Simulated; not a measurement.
Reactions of `CN[Si](O)(F)Cl`.

Calculated with an electronic-structure code (gas phase, PBE0-D4/def2-TZVP geometries, no zero-point term in ΔE). CBS: MP2 limit from def2 TZ/QZ plus the TZ coupled-cluster correction, frozen cores. This one scheme is used for every species. DFT in def2-TZVPP. B3LYP here is the variant with VWN-RPA as its local correlation; programs differ in this. For Ge outer-core shells are correlated without core-valence functions, which leaves a few kJ/mol of doubt a bond. Scalar relativity is left out up to krypton. Each species was taken in one conformer, which may not be the lowest.

```
                                                                      reaction  B3LYP-D4 (kJ/mol)  MP2/CBS(def2) (kJ/mol)  CCSD/CBS(def2) (kJ/mol)
            `CN[Si](O)(F)Cl` + `[OH][Ge][F]` → `C[O][Ge][F]` + `N[Si](O)(F)Cl`                 12                      17                       15
                         `CN[Si](O)(F)Cl` + `COCS` → `COCSC` + `N[Si](O)(F)Cl`                -35                     -45                      -38
                       `CN[Si](O)(F)Cl` + SiH₄ → `O[Si](F)([SiH3])Cl` + CH₃NH₂                 78                      87                       82
`CN[Si](O)(F)Cl` + `C=[N][GeH2][CH3]` → `C=N[Si](O)(F)Cl` + `C[NH][GeH2][CH3]`                 26                      26                       26
```

(1) Give the CCSD(T)/CBS values in the same order. (Estimate.)

Largest T1 diagnostic: 0.015, for `C[O][Ge][F]`.

Answers

(1) Computed: 14, -40, 81, 26 kJ/mol.

Wall-clock times of runs on species here (4 to 13 atoms): PBE0-D4/def2-TZVPP single point (12 runs), 0.45 to 3.8 s each; PBE0-D4/def2-TZVP vibrational analysis (9 runs), 9 s to 3.3 min each. They ran on 2 to 4 threads of various AMD EPYC, Arm Neoverse and Intel Xeon processors (where recorded). Some hosts were shared, so the times are rough. The program was a development build.
